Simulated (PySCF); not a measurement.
PySCF input for C3H7NSi, SMILES C=C=CN[SiH3], PBE/def2-TZVP. Geometry optimised at B3LYP-D3(BJ)/def2-SVP. This is a generated structure with no PubChem entry under its InChIKey; it may be hypothetical. The values are those of a single conformer.

```python
import numpy as np
from pyscf import gto, scf, dft, lo
from pyscf.data import radii
from pyscf.prop.polarizability import rks as pol

mol = gto.M(
    atom='''
    C    -0.77070511    2.44141394   -0.00000000
    C     0.17583586    1.53426511    0.00000000
    C     1.13194818    0.62430866   -0.00000000
    N     0.94929368   -0.76262523    0.00000000
    Si   -0.59894407   -1.57862286   -0.00000000
    H    -1.19036432    2.84386725   -0.93227397
    H    -1.19036433    2.84386725    0.93227398
    H     2.17683866    0.95887615   -0.00000000
    H     1.80417708   -1.30458169   -0.00000000
    H    -1.40485953   -1.23531496    1.20692932
    H    -0.27288038   -3.03222869   -0.00000000
    H    -1.40485953   -1.23531496   -1.20692933
    ''',
    basis='def2-TZVP',
    charge=0,
    spin=0,
    symmetry=True,
    max_memory=1600,
    verbose=4,
)
mf = dft.RKS(mol, xc='pbe').density_fit(auxbasis='def2-universal-jkfit')
mf.grids.level = 3
mf.conv_tol = 1e-10
mf.max_cycle = 100
mf.kernel()
mf.analyze()

# [left out here: the lines that compute and print the populations, bond orders and multipoles]
```

Output:

```
PySCF version 2.14.0

[INPUT] verbose = 4
[INPUT] num. atoms = 12
[INPUT] num. electrons = 46
[INPUT] charge = 0
[INPUT] spin (= nelec alpha-beta = 2S) = 0
[INPUT] symmetry True subgroup None
[INPUT] Mole.unit = angstrom
[INPUT] Symbol           X                Y                Z      unit          X                Y                Z       unit  Magmom
[INPUT]  1 C     -0.770705110000   2.441413940000   0.000000000000 AA   -1.456421580703   4.613603703295   0.000000000000 Bohr   0.0
[INPUT]  2 C      0.175835860000   1.534265110000   0.000000000000 AA    0.332281618277   2.899340860376   0.000000000000 Bohr   0.0
[INPUT]  3 C      1.131948180000   0.624308660000   0.000000000000 AA    2.139072047400   1.179772384594   0.000000000000 Bohr   0.0
[INPUT]  4 N      0.949293680000  -0.762625230000   0.000000000000 AA    1.793905066981  -1.441152820383   0.000000000000 Bohr   0.0
[INPUT]  5 Si    -0.598944070000  -1.578622860000   0.000000000000 AA   -1.131840256232  -2.983164859378   0.000000000000 Bohr   0.0
[INPUT]  6 H     -1.190364320000   2.843867250000  -0.932273970000 AA   -2.249462553254   5.374130237120  -1.761742476361 Bohr   0.0
[INPUT]  7 H     -1.190364330000   2.843867250000   0.932273980000 AA   -2.249462572151   5.374130237120   1.761742495258 Bohr   0.0
[INPUT]  8 H      2.176838660000   0.958876150000   0.000000000000 AA    4.113628884765   1.812013310877   0.000000000000 Bohr   0.0
[INPUT]  9 H      1.804177080000  -1.304581690000   0.000000000000 AA    3.409400561418  -2.465302101222   0.000000000000 Bohr   0.0
[INPUT] 10 H     -1.404859530000  -1.235314960000   1.206929320000 AA   -2.654799755185  -2.334406951978   2.280765866508 Bohr   0.0
[INPUT] 11 H     -0.272880380000  -3.032228690000   0.000000000000 AA   -0.515669182967  -5.730081771149   0.000000000000 Bohr   0.0
[INPUT] 12 H     -1.404859530000  -1.235314960000  -1.206929330000 AA   -2.654799755185  -2.334406951978  -2.280765885405 Bohr   0.0

nuclear repulsion = 202.19820385535
point group symmetry = Cs
symmetry origin: [ 4.10809995e-10 -1.64324031e-09  0.00000000e+00]
symmetry axis x: [ 1.00000000e+00  1.73333627e-09 -2.17737222e-10]
symmetry axis y: [ 1.73333627e-09 -1.00000000e+00 -3.46938236e-10]
symmetry axis z: [ 2.17737223e-10 -3.46938244e-10  1.00000000e+00]
num. orbitals of irrep A' = 136
num. orbitals of irrep A" = 67
number of shells = 85
number of NR pGTOs = 303
number of NR cGTOs = 203
basis = def2-TZVP
ecp = {}


[settings echo left out]
init E= -462.68488368934
HOMO (A") = -0.251185861050883  LUMO (A') = -0.105576648094821  gap/eV = 3.96223
cycle= 1 E= -462.348708341814  delta_E= 0.336  |g|= 0.517  |ddm|= 2.77
HOMO (A") = -0.0991215074602367  LUMO (A') = -0.00417454776257387  gap/eV = 2.58364
cycle= 2 E= -462.240092508144  delta_E= 0.109  |g|= 0.822  |ddm|= 1.38
HOMO (A") = -0.18366355036208  LUMO (A') = -0.0475318221535623  gap/eV = 3.70433
cycle= 3 E= -462.412301807877  delta_E= -0.172  |g|= 0.123  |ddm|= 1.02
HOMO (A") = -0.178762031457583  LUMO (A') = -0.0467953232880127  gap/eV = 3.59100
cycle= 4 E= -462.414901495409  delta_E= -0.0026  |g|= 0.0705  |ddm|= 0.121
HOMO (A") = -0.179258138927303  LUMO (A') = -0.0456479400564227  gap/eV = 3.63572
cycle= 5 E= -462.41598196589  delta_E= -0.00108  |g|= 0.0246  |ddm|= 0.0532
HOMO (A") = -0.178382637932021  LUMO (A') = -0.0450086359294914  gap/eV = 3.62929
cycle= 6 E= -462.416116885571  delta_E= -0.000135  |g|= 0.00815  |ddm|= 0.0215
HOMO (A") = -0.178720186317158  LUMO (A') = -0.0453683678555805  gap/eV = 3.62869
cycle= 7 E= -462.416134060877  delta_E= -1.72e-05  |g|= 0.000769  |ddm|= 0.00698
HOMO (A") = -0.178761947253121  LUMO (A') = -0.0453571044307743  gap/eV = 3.63013
cycle= 8 E= -462.416134142795  delta_E= -8.19e-08  |g|= 0.000573  |ddm|= 0.00126
HOMO (A") = -0.178732835974122  LUMO (A') = -0.0453647340789054  gap/eV = 3.62913
cycle= 9 E= -462.416134223293  delta_E= -8.05e-08  |g|= 0.000272  |ddm|= 0.000719
HOMO (A") = -0.178737095510255  LUMO (A') = -0.0453596809083301  gap/eV = 3.62938
cycle= 10 E= -462.416134242765  delta_E= -1.95e-08  |g|= 2.37e-05  |ddm|= 0.000202
HOMO (A") = -0.178738558483584  LUMO (A') = -0.0453608037536668  gap/eV = 3.62939
cycle= 11 E= -462.416134242931  delta_E= -1.66e-10  |g|= 3.63e-06  |ddm|= 3.78e-05
HOMO (A") = -0.178738274491799  LUMO (A') = -0.0453606546028169  gap/eV = 3.62939
cycle= 12 E= -462.416134242934  delta_E= -3.41e-12  |g|= 1.34e-06  |ddm|= 7.07e-06
HOMO (A") = -0.178738528831471  LUMO (A') = -0.0453607849597404  gap/eV = 3.62939
Extra cycle  E= -462.416134242932  delta_E= 1.48e-12  |g|= 2.08e-06  |ddm|= 4.49e-06
converged SCF energy = -462.416134242932
**** SCF Summaries ****
Total Energy =                        -462.416134242932458
Nuclear Repulsion Energy =             202.198203855350101
One-electron Energy =                -1035.069370747137327
Two-electron Energy =                  370.455032648854797
Two-electron Coulomb Energy =          416.748039354817251
[...]
pop of  1 C 3px           0.00442
pop of  1 C 3py           0.00366
pop of  1 C 3pz           0.00592
pop of  1 C 4px           0.00074
pop of  1 C 4py           0.00067
pop of  1 C 4pz           0.00025
pop of  1 C 3dxy          0.00177
pop of  1 C 3dyz          0.00024
pop of  1 C 3dz^2         0.00089
pop of  1 C 3dxz          0.00043
pop of  1 C 3dx2-y2       0.00032
pop of  1 C 4dxy          0.00010
pop of  1 C 4dyz          0.00017
pop of  1 C 4dz^2         0.00003
pop of  1 C 4dxz          0.00021
pop of  1 C 4dx2-y2       0.00034
pop of  1 C 4f-3          0.00116
pop of  1 C 4f-2          0.00035
pop of  1 C 4f-1          0.00062
pop of  1 C 4f+0          0.00025
pop of  1 C 4f+1          0.00063
pop of  1 C 4f+2          0.00003
pop of  1 C 4f+3          0.00107
pop of  2 C 1s            1.99985
pop of  2 C 2s            0.94686
pop of  2 C 3s            0.00416
pop of  2 C 4s            0.00095
pop of  2 C 5s            0.00015
pop of  2 C 2px           1.09920
pop of  2 C 2py           0.91806
pop of  2 C 2pz           1.08079
pop of  2 C 3px           0.00379
pop of  2 C 3py           0.00552
pop of  2 C 3pz           0.00129
pop of  2 C 4px           0.00130
pop of  2 C 4py           0.00117
pop of  2 C 4pz           0.00032
pop of  2 C 3dxy          0.00168
pop of  2 C 3dyz          0.00375
pop of  2 C 3dz^2         0.00212
pop of  2 C 3dxz          0.00022
pop of  2 C 3dx2-y2       0.00103
pop of  2 C 4dxy          0.00025
pop of  2 C 4dyz          0.00004
pop of  2 C 4dz^2         0.00004
pop of  2 C 4dxz          0.00008
pop of  2 C 4dx2-y2       0.00034
pop of  2 C 4f-3          0.00055
pop of  2 C 4f-2          0.00005
pop of  2 C 4f-1          0.00058
pop of  2 C 4f+0          0.00038
pop of  2 C 4f+1          0.00063
pop of  2 C 4f+2          0.00001
pop of  2 C 4f+3          0.00043
pop of  3 N 1s            1.99989
pop of  3 N 2s            1.27689
pop of  3 N 3s            0.00204
pop of  3 N 4s            0.00157
pop of  3 N 5s            0.00011
pop of  3 N 2px           1.31205
pop of  3 N 2py           1.17693
pop of  3 N 2pz           1.69693
pop of  3 N 3px           0.00155
pop of  3 N 3py           0.00150
pop of  3 N 3pz           0.01703
pop of  3 N 4px           0.00103
pop of  3 N 4py           0.00044
pop of  3 N 4pz           0.00023
pop of  3 N 3dxy          0.00082
pop of  3 N 3dyz          0.00074
pop of  3 N 3dz^2         0.00275
pop of  3 N 3dxz          0.00005
pop of  3 N 3dx2-y2       0.00085
pop of  3 N 4dxy          0.00037
pop of  3 N 4dyz          0.00018
pop of  3 N 4dz^2         0.00034
pop of  3 N 4dxz          0.00004
pop of  3 N 4dx2-y2       0.00015
pop of  3 N 4f-3          0.00071
pop of  3 N 4f-2          0.00002
pop of  3 N 4f-1          0.00037
pop of  3 N 4f+0          0.00042
pop of  3 N 4f+1          0.00049
pop of  3 N 4f+2          0.00000
pop of  3 N 4f+3          0.00005
pop of  4 Si 1s           1.99998
pop of  4 Si 2s           1.99955
pop of  4 Si 3s           1.06769
pop of  4 Si 4s           0.00393
pop of  4 Si 5s           0.00029
pop of  4 Si 2px          1.99978
pop of  4 Si 2py          1.99978
pop of  4 Si 2pz          1.99979
pop of  4 Si 3px          0.65315
pop of  4 Si 3py          0.77042
pop of  4 Si 3pz          0.87935
pop of  4 Si 4px          0.00900
pop of  4 Si 4py          0.00765
pop of  4 Si 4pz          0.01001
pop of  4 Si 5px          0.00108
pop of  4 Si 5py          0.00086
pop of  4 Si 5pz          0.00057
pop of  4 Si 6px          0.00014
pop of  4 Si 6py          0.00010
pop of  4 Si 6pz          0.00007
pop of  4 Si 3dxy         0.00483
pop of  4 Si 3dyz         0.00316
pop of  4 Si 3dz^2        0.00571
pop of  4 Si 3dxz         0.01852
pop of  4 Si 3dx2-y2      0.00479
pop of  4 Si 4dxy         0.00118
pop of  4 Si 4dyz         0.00031
pop of  4 Si 4dz^2        0.00120
pop of  4 Si 4dxz         0.00206
pop of  4 Si 4dx2-y2      0.00245
pop of  4 Si 4f-3         0.00051
pop of  4 Si 4f-2         0.00011
pop of  4 Si 4f-1         0.00019
pop of  4 Si 4f+0         0.00007
pop of  4 Si 4f+1         0.00106
pop of  4 Si 4f+2         0.00079
pop of  4 Si 4f+3         0.00017
pop of  5 H 1s            0.85843
pop of  5 H 2s            0.00513
pop of  5 H 3s            0.00285
pop of  5 H 2px           0.00022
pop of  5 H 2py           0.00023
pop of  5 H 2pz           0.00055
pop of  6 H 1s            0.85843
pop of  6 H 2s            0.00513
pop of  6 H 3s            0.00285
pop of  6 H 2px           0.00022
pop of  6 H 2py           0.00023
pop of  6 H 2pz           0.00055
pop of  7 H 1s            0.85335
pop of  7 H 2s            0.00524
pop of  7 H 3s            0.00292
pop of  7 H 2px           0.00058
pop of  7 H 2py           0.00035
pop of  7 H 2pz           0.00031
pop of  8 H 1s            0.74329
pop of  8 H 2s            0.00510
pop of  8 H 3s            0.00422
pop of  8 H 2px           0.00041
pop of  8 H 2py           0.00025
pop of  8 H 2pz           0.00173
pop of  9 H 1s            1.08572
pop of  9 H 2s            0.00382
pop of  9 H 3s            0.00136
pop of  9 H 2px           0.00102
pop of  9 H 2py           0.00040
pop of  9 H 2pz           0.00261
pop of  10 H 1s           1.07832
pop of  10 H 2s           0.00304
pop of  10 H 3s           0.00046
pop of  10 H 2px          0.00019
pop of  10 H 2py          0.00323
pop of  10 H 2pz          0.00001
pop of  11 H 1s           1.08572
pop of  11 H 2s           0.00382
pop of  11 H 3s           0.00136
pop of  11 H 2px          0.00102
pop of  11 H 2py          0.00040
pop of  11 H 2pz          0.00261
 [note: PySCF takes these on meta-Lowdin orbitals]
 ** Mulliken atomic charges  **
charge of    0C =     -0.27558
charge of    1C =     -0.07422
charge of    2C =     -0.07563
charge of    3N =     -0.49658
charge of    4Si =      0.54970
charge of    5H =      0.13259
charge of    6H =      0.13259
charge of    7H =      0.13726
charge of    8H =      0.24501
charge of    9H =     -0.09494
charge of   10H =     -0.08526
charge of   11H =     -0.09494
Dipole moment(X, Y, Z, Debye):  1.05958, -0.65565,  0.00000
Mulliken charges [-0.2634 -0.0981 -0.058  -0.2971  0.2104  0.1284  0.1284  0.1207  0.2126
 -0.0277 -0.0287 -0.0277] spin [0. 0. 0. 0. 0. 0. 0. 0. 0. 0. 0. 0.]
lowdin charges [-0.2131 -0.1352 -0.2722 -0.0524  0.1852  0.1323  0.1323  0.1507  0.179
 -0.0357 -0.0351 -0.0357] spin [0. 0. 0. 0. 0. 0. 0. 0. 0. 0. 0. 0.]
meta_lowdin charges [-0.2756 -0.0742 -0.0756 -0.4966  0.5497  0.1326  0.1326  0.1373  0.245
 -0.0949 -0.0853 -0.0949] spin [0. 0. 0. 0. 0. 0. 0. 0. 0. 0. 0. 0.]
IAO charges [-0.3342 -0.0726 -0.0954 -0.597   0.6968  0.1603  0.1603  0.1674  0.2785
 -0.1253 -0.1135 -0.1253] spin [0. 0. 0. 0. 0. 0. 0. 0. 0. 0. 0. 0.]
bond order C1-C2: Mayer 1.997, Wiberg (Lowdin) 2.193
bond order C1-C3: Mayer 0.050, Wiberg (Lowdin) 0.333
bond order C2-C3: Mayer 1.904, Wiberg (Lowdin) 1.986
bond order C2-N4: Mayer 0.019, Wiberg (Lowdin) 0.226
bond order C3-N4: Mayer 1.144, Wiberg (Lowdin) 1.499
bond order C3-Si5: Mayer 0.044, Wiberg (Lowdin) 0.191
bond order N4-Si5: Mayer 1.111, Wiberg (Lowdin) 1.357
bond order C1-H6: Mayer 0.923, Wiberg (Lowdin) 0.871
bond order C2-H6: Mayer 0.000, Wiberg (Lowdin) 0.124
bond order C1-H7: Mayer 0.923, Wiberg (Lowdin) 0.871
bond order C2-H7: Mayer 0.000, Wiberg (Lowdin) 0.124
bond order C2-H8: Mayer 0.027, Wiberg (Lowdin) 0.125
bond order C3-H8: Mayer 0.904, Wiberg (Lowdin) 0.816
bond order N4-H9: Mayer 0.906, Wiberg (Lowdin) 0.880
bond order Si5-H10: Mayer 0.930, Wiberg (Lowdin) 0.959
bond order Si5-H11: Mayer 0.947, Wiberg (Lowdin) 0.955
bond order Si5-H12: Mayer 0.930, Wiberg (Lowdin) 0.959
dipole / D [ 1.0596 -0.6556  0.    ] traceless quadrupole (Buckingham) / D A [[ 4.6438 -4.3716 -0.    ]
 [-4.3716 -0.342   0.    ]
 [-0.      0.     -4.3018]]
ESP charges [-0.5155  0.136  -0.2778 -0.3259  0.1463  0.2034  0.2034  0.1841  0.3105
 -0.0097 -0.0448 -0.0097]
Isotropic polarizability 75.4409820082
Polarizability anisotropy 39.2095031766
```

Self-consistency was reached.

Cost: roughly 110 core-seconds.
